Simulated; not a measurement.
Values are calculated unless marked as measured or tabulated.
Correlation energies from several functionals, in hartree. Species: Fr34+ [Kr] 4d10 4f7; Hg [Hg]; Mn2+ [Ar] 3d5; Cr [Ar] 3d5 4s1. Code: a radial shooting solver on a logarithmic mesh with Libxc functionals. Model: non-relativistic Kohn-Sham, exchange-only B88, spin-polarised, spherical densities, point nucleus. Every spin shell is full or empty, so the densities are truly spherical. Functionals are evaluated on that one density, not self-consistently.

PW92: Fr34+ -6.4019; Hg -8.3194; Mn2+ -1.9748; Cr -1.9348
VWN5: Fr34+ -6.4251; Hg -8.3531; Mn2+ -1.9849; Cr -1.9445
PZ: Fr34+ -6.4045; Hg -8.3263; Mn2+ -1.9635; Cr -1.9248
Wigner: Fr34+ -2.8578; Hg -4.3251; Mn2+ -1.1251; Cr -1.1070
Chachiyo: Fr34+ -6.3404; Hg -8.2278; Mn2+ -1.9366; Cr -1.8982
PBE: Fr34+ -3.4345; Hg -4.8996; Mn2+ -1.0038; Cr -0.98104
P86: Fr34+ -4.0372; Hg -5.5075; Mn2+ -1.1349; Cr -1.1147
AM05: Fr34+ -6.0311; Hg -7.8380; Mn2+ -1.8122; Cr -1.7730
OP (B88): Fr34+ -3.0103; Hg -4.2537; Mn2+ -0.99649; Cr -0.96553
TPSS: Fr34+ -3.4372; Hg -4.8981; Mn2+ -1.0070; Cr -0.98099
revTPSS: Fr34+ -3.4560; Hg -4.9411; Mn2+ -1.0243; Cr -0.99982
SCAN: Fr34+ -3.4159; Hg -4.9425; Mn2+ -1.0010; Cr -0.99033
r2SCAN: Fr34+ -3.4232; Hg -4.9582; Mn2+ -1.0079; Cr -0.99925
B95: Fr34+ -4.5933; Hg -6.0709; Mn2+ -1.1901; Cr -1.1519

Run times: 4 timed runs behind this needed 0.23 to 0.44 s of wall time each, on one thread (processor not recorded).
